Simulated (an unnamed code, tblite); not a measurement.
Removing and adding an electron: Ga(OMe2)F3 (C2H6F3GaO). Charge 0, multiplicity 1. Geometry: PBE-D4/def2-SVP. The unnamed code, gas phase; energy differences of separate SCF runs; the oxidised species was run as a doublet alone; the reduced species was run as a doublet alone.

Cartesian coordinates in Å:
```
Ga -0.891 0.753 1.425
O 0.048 0.202 -0.296
C -0.640 -0.737 -1.140
C 1.479 0.074 -0.244
H -1.713 -0.478 -1.066
H -0.468 -1.777 -0.789
H -0.287 -0.619 -2.185
H 1.768 -0.922 0.156
H 1.898 0.217 -1.261
H 1.828 0.876 0.431
F 0.190 2.084 1.865
F -0.723 -0.732 2.373
F -2.490 1.058 0.732
```

The xTB rows come from tblite. Correlated methods freeze 15 core orbitals; core or outer-core shells of Ga are correlated, in sets that lack core-valence functions. The rows differ in basis, and correlated rows in double-zeta sets carry the largest basis error. In CCSD on the charge 1 doublet the largest single amplitude is 0.17, so its Hartree–Fock determinant may place the open shell otherwise than the density functionals do.

```tsv
level	−HOMO (eV)	vertical IE (eV)	−LUMO (eV)	vertical EA (eV)	HOMO–LUMO gap (eV)	IE − EA (eV)	remarks
GFN1-xTB	12.99	16.02	7.13	3.85	5.86	12.18	–
PBE-D4/def2-TZVPD	8.06	–	1.93	-0.16	6.13	–	HOMO above zero (-1 doublet)
revPBE-D4/def2-TZVPD	8.02	–	1.78	-0.21	6.24	–	HOMO above zero (-1 doublet)
PBE0-D4/def2-TZVP	9.70	11.86	0.67	–	9.03	–	–
CCSD(T)/def2-SVP	–	12.17	–	–	–	–	–
```

Task: Estimate the rows for GFN2-xTB, HF/def2-SVP, PBE0-D4/def2-TZVPD, MP2/def2-SVP, CCSD/def2-SVP.

Result: 
```tsv
level	−HOMO (eV)	vertical IE (eV)	−LUMO (eV)	vertical EA (eV)	HOMO–LUMO gap (eV)	IE − EA (eV)	remarks
GFN2-xTB	12.99	15.82	7.72	3.96	5.27	11.86	–
HF/def2-SVP	–	11.59	–	–	–	–	–
PBE0-D4/def2-TZVPD	9.73	–	0.93	-0.43	8.81	–	HOMO above zero (-1 doublet)
MP2/def2-SVP	–	12.56	–	–	–	–	–
CCSD/def2-SVP	–	12.23	–	–	–	–	–
```

Run but left out: PBE-D4/def2-TZVP, revPBE-D4/def2-TZVP (charge +1 doublet: an occupied level 0.05 eV above an empty one).   A HOMO above zero means that the electron is unbound at that level or that self-interaction error raises the level; the energy of removing that electron tells which. Raw xTB energy differences between charge states are shifted by several eV; the methods need an empirical correction for them. A negative affinity means that the extra electron isn't bound; its size then hangs on the basis.

Wall times with 13 atoms in the input: PBE-D4/def2-TZVPD single point in the unnamed code (2 runs), 5.5 to 13 s each on 4 threads; revPBE-D4/def2-TZVPD single point in the unnamed code (2 runs), 5.5 to 13 s each on 4 threads; PBE0-D4/def2-TZVPD single point in the unnamed code (2 runs), 8.5 to 31 s each on 4 threads; PBE0-D4/def2-TZVP single point in the unnamed code (2 runs), 8 to 38 s each on 4 threads; CCSD(T)/def2-SVP single point in the unnamed code (2 runs), 44 s to 4 min each on 4 threads. They ran on Arm Neoverse V2. The times give a sense of scale, and aren't a controlled comparison. The hosts were shared, so the times are rough. The unnamed code was a development build.
